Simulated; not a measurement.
Values are calculated unless marked as measured or tabulated.
Hs5+, 103 electrons, occupied as [Rn] 5f14 6d3. Code: a radial shooting solver on a logarithmic mesh with Libxc functionals. Model: scalar-relativistic Kohn-Sham, r2SCAN, spin-polarised, spherical densities, finite nucleus; open shells are filled with parallel spins first (spin-orbit coupling, left out, can overturn this in heavy ions); meta-GGA in the generalised Kohn-Sham scheme; Fermi nuclear charge, rms radius 5.97 fm (estimated from 0.836 A^(1/3) + 0.57 fm).

Normalised radial functions P(r) = r R(r), r in bohr:

| r | 6s up | 6d up | 6d down |
|---|---|---|---|
| 0.001316 | 0.1438 | 0.0000 | 0.0001 |
| 0.001532 | 0.1527 | 0.0001 | 0.0001 |
| 0.001769 | 0.1607 | 0.0001 | 0.0001 |
| 0.002059 | 0.1682 | 0.0002 | 0.0002 |
| 0.002378 | 0.1741 | 0.0002 | 0.0002 |
| 0.002769 | 0.1786 | 0.0003 | 0.0003 |
| 0.003198 | 0.1805 | 0.0005 | 0.0005 |
| 0.003723 | 0.1793 | 0.0007 | 0.0007 |
| 0.004334 | 0.1741 | 0.0011 | 0.0011 |
| 0.005005 | 0.1645 | 0.0015 | 0.0016 |
| 0.005827 | 0.1485 | 0.0023 | 0.0023 |
| 0.006729 | 0.1271 | 0.0032 | 0.0033 |
| 0.007834 | 0.0972 | 0.0047 | 0.0048 |
| 0.009047 | 0.0615 | 0.0067 | 0.0069 |
| 0.01053 | 0.0163 | 0.0097 | 0.0099 |
| 0.01226 | -0.0354 | 0.0140 | 0.0143 |
| 0.01416 | -0.0885 | 0.0195 | 0.0199 |
| 0.01648 | -0.1452 | 0.0275 | 0.0281 |
| 0.01904 | -0.1946 | 0.0376 | 0.0385 |
| 0.02216 | -0.2355 | 0.0516 | 0.0528 |
| 0.0256 | -0.2560 | 0.0685 | 0.0701 |
| 0.0298 | -0.2502 | 0.0905 | 0.0926 |
| 0.03469 | -0.2092 | 0.1166 | 0.1192 |
| 0.04006 | -0.1349 | 0.1441 | 0.1473 |
| 0.04664 | -0.0230 | 0.1738 | 0.1776 |
| 0.05386 | 0.1031 | 0.1988 | 0.2032 |
| 0.0627 | 0.2342 | 0.2163 | 0.2211 |
| 0.07242 | 0.3270 | 0.2177 | 0.2225 |
| 0.0843 | 0.3576 | 0.1956 | 0.1999 |
| 0.09814 | 0.2926 | 0.1431 | 0.1462 |
| 0.1133 | 0.1389 | 0.0643 | 0.0656 |
| 0.1319 | -0.0914 | -0.0432 | -0.0442 |
| 0.1524 | -0.3147 | -0.1524 | -0.1559 |
| 0.1774 | -0.4702 | -0.2497 | -0.2553 |
| 0.2049 | -0.4691 | -0.2964 | -0.3029 |
| 0.2385 | -0.2790 | -0.2721 | -0.2779 |
| 0.2777 | 0.0613 | -0.1625 | -0.1655 |
| 0.3207 | 0.4120 | 0.0052 | 0.0061 |
| 0.3733 | 0.6601 | 0.2077 | 0.2130 |
| 0.4311 | 0.6637 | 0.3681 | 0.3765 |
| 0.5019 | 0.3886 | 0.4454 | 0.4546 |
| 0.5796 | -0.0666 | 0.3971 | 0.4039 |
| 0.6748 | -0.5969 | 0.2183 | 0.2193 |
| 0.7856 | -1.0106 | -0.0536 | -0.0601 |
| 0.9073 | -1.1976 | -0.3417 | -0.3544 |
| 1.056 | -1.1658 | -0.6162 | -0.6318 |
| 1.22 | -0.9756 | -0.8026 | -0.8154 |
| 1.42 | -0.6995 | -0.8942 | -0.8983 |
| 1.64 | -0.4459 | -0.8772 | -0.8714 |
| 1.909 | -0.2387 | -0.7672 | -0.7553 |
| 2.223 | -0.1076 | -0.5981 | -0.5873 |
| 2.567 | -0.0422 | -0.4224 | -0.4181 |
| 2.988 | -0.0126 | -0.2567 | -0.2586 |
| 3.451 | -0.0032 | -0.1393 | -0.1439 |
| 4.018 | -0.0006 | -0.0618 | -0.0663 |
| 4.64 | -0.0001 | -0.0239 | -0.0269 |
| 5.401 | 0.0000 | -0.0070 | -0.0084 |

6s up: eigenvalue -163.99 eV, 5 radial nodes at r = 0.0111, 0.0479, 0.125, 0.271, 0.569 bohr, <r> = 1.03 bohr, 90 % of the charge inside 1.45 bohr. 6d up: eigenvalue -57.968 eV, 3 radial nodes at r = 0.124, 0.319, 0.764 bohr, <r> = 1.68 bohr, 90 % of the charge inside 2.43 bohr. 6d down (empty): eigenvalue -54.303 eV, 3 radial nodes at r = 0.124, 0.319, 0.762 bohr, <r> = 1.67 bohr, 90 % of the charge inside 2.44 bohr.

Time and hardware: the run behind this needed 0.29 s of wall time on one thread (processor not recorded).
